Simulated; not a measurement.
Values are calculated unless marked as measured or tabulated.
Species: the protactinium ion Pa41+. Configuration: [Kr] 4d10 4f4. Level of theory: Dirac Kohn-Sham, LB94 model potential, spin-unpolarised, spherical densities, finite nucleus; open shells fill j = l - 1/2 first; Fermi nuclear charge, rms radius 5.6995 fm (a radial shooting solver on a logarithmic mesh with Libxc functionals).

Normalised radial functions P(r) = r R(r) (large component), r in bohr:

```
   r/bohr * 4p1/2, o 4p3/2 (the largest magnitude, 1.94, reaches the edge; | marks zero, & curves that meet)
0.0007903                             o*
 0.001133                             o*
 0.001624                             o*
 0.002346                             o *
 0.003362                             |o*
 0.004819                             |o  *
 0.006908                             |  o *
 0.009901                             |   o  *
  0.01419                             |      o  *
  0.02034                             |         o *
  0.02939                             |           &
  0.04212                             |      *  o
  0.06038                         *   | o
  0.08654             *    o          |
    0.124            o *              |
   0.1778                          o  |    *
   0.2548                             |                    o     *
   0.3682                             |                        * o
   0.5278                             |        *  o
   0.7564                             |*o
    1.084                             &
```

4p1/2: eigenvalue -2733.2 eV, 2 radial nodes at r = 0.0540, 0.166 bohr, <r> = 0.308 bohr, 90 % of the charge inside 0.444 bohr. 4p3/2: eigenvalue -2485.4 eV, 2 radial nodes at r = 0.0639, 0.185 bohr, <r> = 0.338 bohr, 90 % of the charge inside 0.485 bohr.

Cost: the calculation behind this needed 0.12 s on one thread (processor not recorded).
